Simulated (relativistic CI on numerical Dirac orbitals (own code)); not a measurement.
## Es⁸⁺: sensitivity of the levels to the model

Base calculation: Dirac-Coulomb-Breit CI, KLI orbitals optimised for each configuration, model QED (radiative potential, 1s self-energy scaled to tabulated hydrogen-like ionisation energies), unscaled Slater integrals.

Configurations in the expansion (outside the closed core [Xe] 4f14 5d10 6p6): 5f5.6s2, 5f4.6s2.6d, 5f7, 5f4.6s2.7s, 5f4.6s2.7p, 5f3.6s2.7s2, 5f4.6s2.8s, 5f5.7s2. Levels of other configurations are missing.

Variants: (1) valence Slater integrals scaled by 0.9; (2) only the first 3 configurations; (3) one mean potential for all configurations. Shifts of the energy above 5f5.6s2 6H°_5/2, in cm⁻¹, for the lowest level and the first level of each name with at least 55 % of one term (blank where a level changes its place among those of its configuration and J or its character, or is not in the variant):

```
           Level     Base     Δ(1)   Δ(2)  Δ(3)
 5f5.6s2 6H°_5/2      0.0      0.0    0.0   0.0
 5f5.6s2 6H°_7/2   8433.4   +591.2  -16.8  -6.2
 5f5.6s2 6H°_9/2  15323.4   +671.7  -23.8  -8.4
 5f5.6s2 6F°_3/2  15369.9   -227.0   +8.6  -2.6
 5f5.6s2 6F°_1/2  16628.5    -19.0   -6.6  -4.1
5f5.6s2 6H°_11/2  20577.5   +368.3  -22.8  -7.5
 5f5.6s2 6F°_7/2  21931.2   -114.6   +5.4  -4.9
5f5.6s2 6H°_13/2  24450.6   -151.8  -19.4  -4.1
 5f5.6s2 6F°_9/2  28151.2   -353.4  +10.2  -5.7
 5f5.6s2 4F°_3/2  33866.2   -748.2  +42.9  -2.4
 5f5.6s2 4I°_9/2  35216.4  -1389.6  +25.3  +5.0
5f5.6s2 4M°_17/2  40169.9  -1339.0  -17.7  +4.8
 5f5.6s2 2P°_1/2  40945.9  -1980.7  +58.1  +6.8
5f5.6s2 4M°_19/2  46310.2  -1617.7  -20.0  +5.4
```

At this charge configurations can still be misplaced by up to about 7 % of their energy. Terms inside the open d or f shell come out 10 to 20 % too wide with unscaled integrals. Levels and lines within the n = 5 or 6 shells can be off by up to 10 % or somewhat more, and those that change n by about 2 %, since core polarisation is missing.

Ionisation energy from the two ground configurations alone: base 136.197 eV; valence Slater integrals scaled by 0.9 136.142 eV. The NIST ASD value (theoretical) is 137 eV.

LS names give the leading component of a level, which can be under half, so a name can repeat, a term be missing and a line seem to break the LS rules.

Timing: 4 timed runs behind this needed 1.1 to 2.3 s of wall time each, on one thread (processor not recorded).
